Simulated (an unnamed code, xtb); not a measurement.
One start, two levels: H8O3Si3 (intended: SMILES O[SiH2]O[SiH2]O[SiH3]), every atom displaced at random, sigma 0.10 A.

```xyz
14

O     -1.8732     2.0376    -1.5482
Si    -0.0133     1.6877    -1.8649
O      0.3927     0.3270    -1.5448
Si     0.3504    -0.1368     0.1075
O      0.7857    -1.8568     0.0947
Si     0.6218    -2.2958     1.9139
H     -2.2589     1.3560    -2.1645
H      0.2642     2.9275    -0.5816
H      0.1029     2.4225    -2.8968
H     -1.0847     0.0761     0.5270
H      1.0767     0.8728     0.8993
H      1.4454    -1.4419     2.7254
H      1.0370    -3.8881     2.1533
H     -0.8467    -2.0879     2.1797
```
Charge 0, spin multiplicity 1.

With GFN2-xTB as run in xtb the first stationary point (very flat minimum (lowest mode 6i cm⁻¹; its symmetry is not resolved)) lies 113.3 kcal/mol below the start; the intended bonds are there; point group C1.

What does PBE0/def2-TZVP, restricted as run in the unnamed code give from the same start?

The same connectivity: the first stationary point (very flat minimum (lowest mode 19 cm⁻¹; its symmetry is not resolved)) lies 113.7 kcal/mol below the start; the intended bonds are there; point group C1.
Bonds (Å): O1–Si2 1.637, O1–H7 0.958, Si2–O3 1.633, Si2–H8 1.479, Si2–H9 1.483, O3–Si4 1.629, Si4–O5 1.625, Si4–H10 1.482, Si4–H11 1.481, O5–Si6 1.636, Si6–H12 1.483, Si6–H13 1.485, Si6–H14 1.487; angles (°): Si2–O1–H7 118.4, O1–Si2–O3 112.0, O1–Si2–H8 105.2, O1–Si2–H9 110.7, O3–Si2–H8 110.1, O3–Si2–H9 106.4, H8–Si2–H9 112.6, Si2–O3–Si4 147.5, O3–Si4–O5 110.3, O3–Si4–H10 107.9, O3–Si4–H11 109.9, O5–Si4–H10 109.3, O5–Si4–H11 107.5, H10–Si4–H11 112.0 (the first ones only).  Bonds are judged by distance (1.2 times the sum of covalent radii, 1.32 for bridging hydrogen, 1.5 where pieces are held stiffly; atoms across a flat four-ring of two O, N, S or halogen bridges, and doubly bridged s-block atoms, are not joined).
